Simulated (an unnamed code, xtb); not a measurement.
Two structures of C2H3LiMgO

We compare a, a singlet given by its coordinates, with b, a singlet given by its coordinates. Both are isolated molecules in the gas phase, relaxed with PBE0-D3(BJ)/pcseg-1.

a (Å):

```xyz
8

C    -0.7564   -1.0729   -2.2900
C    -0.6601   -0.2857   -1.3513
Li    1.3807   -0.7732   -1.0318
Mg   -0.2114    1.0323    0.3436
O     1.6137    0.3278    0.3235
H    -0.9386   -1.7320   -3.1196
H     2.3140    0.5915    0.9247
H    -1.0022    2.1985    1.3338
```

Close contacts (Å): C1–C2 1.23, C1–Li3 2.50, C2–Li3 2.12, C2–Mg4 2.19, Li3–Mg4 2.77, Li3–O5 1.76, Mg4–O5 1.96, C1–H6 1.08, Mg4–H8 1.72, O5–H7 0.96.

b (Å):

```tsv
atom	x (Å)	y (Å)	z (Å)
C	-0.8358	0.1279	-0.7450
C	-1.1469	1.4416	-0.8752
Li	-2.4595	0.5354	-2.3700
Mg	-3.5080	3.2489	-2.1789
O	-2.3681	1.8730	-1.1120
H	0.1949	-0.1948	-0.6246
H	-1.6182	-0.6186	-0.5717
H	-0.3420	2.1894	-0.8749
```

Close contacts (Å): C1–C2 1.36, C1–Li3 2.33, C2–Li3 2.19, C2–O5 1.32, Li3–Mg4 2.92, Li3–O5 1.84, Mg4–O5 2.08, C1–H6 1.09, C1–H7 1.10, C2–H8 1.10, Li3–H7 2.30.

Question: Which of the two would you expect CCSD(T)/def2-TZVP electronic energies to favour?

Answer: Structure a; the calculation gives E(b) − E(a) = +13.7 kcal/mol.

Level by level:

```
              level             geometry  E(b) − E(a) (kcal/mol)  departure from the last row (kcal/mol)  job, with rough time for the two
PBE0-D3(BJ)/pcseg-1  PBE0-D3(BJ)/pcseg-1                      +0.6                                   −13.1                optimisation, 36 s
       HF/def2-TZVP  PBE0-D3(BJ)/pcseg-1                     +16.1                                    +2.4           part of the CCSD(T) run
      MP2/def2-TZVP  PBE0-D3(BJ)/pcseg-1                     +17.9                                    +4.2           part of the CCSD(T) run
  CCSD(T)/def2-TZVP  PBE0-D3(BJ)/pcseg-1                     +13.7                                                     single point, 1.9 min
```

The levels shown agree on the order. The largest departure from CCSD(T)/def2-TZVP is that of PBE0-D3(BJ)/pcseg-1, 13.1 kcal/mol. Levels run at GFN2-xTB geometries aren't shown.

With harmonic frequencies from PBE0-D3(BJ)/pcseg-1 (ideal gas, rigid rotor, one conformer each, 400 K, 1 atm): on the last row, ΔE + ΔZPE = +19.0, ΔH = +17.9, ΔG = +19.5 kcal/mol.

The correlated steps freeze 4 core orbitals; the last core shell of Li and Mg is correlated, in a basis made for valence electrons. Mirror images aren't counted in ΔG. Run with the unnamed code; the last row on 2 threads of Arm Neoverse V1 on a shared host.
